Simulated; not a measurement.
System: GeBrCl, charge 0, singlet. GeBrCl (SMILES [Cl][Ge][Br]).
B3LYP-D3(BJ)/def2-TZVP minimum from the program:
```xyz
3

Ge     0.3287     0.2675     0.9089
Cl     1.0849     1.8281    -0.4511
Br    -0.8275    -1.1325    -0.6119
```

Total energies in hartree. Radicals and triplets start from unrestricted determinants; spin-orbit coupling is neglected. Correlated methods leave the cores frozen (noble-gas shells, and filled d and f shells in the p block). No relativity. Spin-orbit terms, left out, reach several kcal/mol for Br and I, and more for heavier atoms.

```csv
species,HF/def2-TZVPP,CCSD(T)/def2-TZVPP,HF/def2-QZVPP,CCSD(T)/def2-QZVPP,CCSDT(Q)/def2-TZVPP
1: GeBrCl (SMILES [Cl][Ge][Br]),-5107.38736,-5107.88229,-5107.49144,-5108.03111,-5107.88476
2: Ge (triplet),-2075.32100,-2075.38759,-2075.36298,-2075.43218,-2075.38813
3: Cl (doublet),-459.47685,-459.66464,-459.48954,-459.69535,-459.66548
4: Br (doublet),-2572.39810,-2572.55635,-2572.44770,-2572.62201,-2572.55702
```

### Question
Work out the atomisation energy (electronic, to ground-state atoms) in kcal/mol: take Hartree-Fock from def2-QZVPP, extrapolate the CCSD(T) correlation energy as X^-3 (X = 3, 4), and add CCSDT(Q) - CCSD(T) in def2-TZVPP. 1 hartree = 627.51 kcal/mol.

### Answer

Species 1: correlation (64·(-0.53967) - 27·(-0.49493))/37 = -0.57232; step -0.00247; E1 = -5107.49144 + (-0.57232) + (-0.00247) = -5108.06623
Species 2: correlation (64·(-0.06920) - 27·(-0.06659))/37 = -0.07110; step -0.00054; E2 = -2075.36298 + (-0.07110) + (-0.00054) = -2075.43462
Species 3: correlation (64·(-0.20581) - 27·(-0.18779))/37 = -0.21896; step -0.00084; E3 = -459.48954 + (-0.21896) + (-0.00084) = -459.70934
Species 4: correlation (64·(-0.17431) - 27·(-0.15825))/37 = -0.18603; step -0.00067; E4 = -2572.44770 + (-0.18603) + (-0.00067) = -2572.63440
-1·E1 +1·E2 +1·E3 +1·E4 = 0.28787 hartree = 180.6 kcal/mol.
